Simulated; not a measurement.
The numbers below are computed, except where a source is named.
Question: Excited configurations of Rn3+: one electron is placed in a higher orbital outside [Hg] 6p2. The ground configuration is [Hg] 6p3. Code: a radial shooting solver on a logarithmic mesh with Libxc functionals. Model: Dirac Kohn-Sham, PBEsol, spin-unpolarised, spherical densities, finite nucleus; open shells fill j = l - 1/2 first; Fermi nuclear charge, rms radius 5.6915 fm. Excitation = E - E(ground); binding = E(ion) - E, where the ion is the core of charge +4; n* = 4/sqrt(2 binding) in atomic units, and the quantum defect is n - n*.

outer orbital  excitation (eV)  binding (eV)     n*  quantum defect  eigenvalue (eV)  <r> (bohr)
5f5/2                   18.529        19.247  3.363           1.637          -14.743       2.465
6d3/2                   14.772        23.003  3.076           2.924          -19.464       3.008
6f5/2                   26.137        11.639  4.325           1.675           -9.985       5.597
7p1/2                   18.925        18.850  3.398           3.602          -16.643       4.267
7d3/2                   24.929        12.847  4.116           2.884          -11.289       5.854
7f5/2                   29.940         7.836  5.271           1.729           -6.842       9.114

Estimate the row for 7s1/2.

Answer: excitation (eV) 15.261; binding (eV) 22.514; n* 3.110; quantum defect 3.890; eigenvalue (eV) -19.920; <r> (bohr) 3.755. The Delta-SCF ionisation energy is 37.776 eV (NIST Atomic Spectra Database: 37 eV, theoretical). Self-interaction in the functional shifts the binding energies and quantum defects, so they are the method's values and not measured ones. Spin polarisation and multiplet splitting are left out, so open shells lie too high by an amount that depends on their filling.

Beside tabulated values, note that spin-unpolarised runs miss the spin-polarisation part of the exchange energy of open shells.

Time and hardware: 9 timed runs behind this took 0.2 to 0.23 s of wall time each (median 0.21 s), on one thread (processor not recorded).
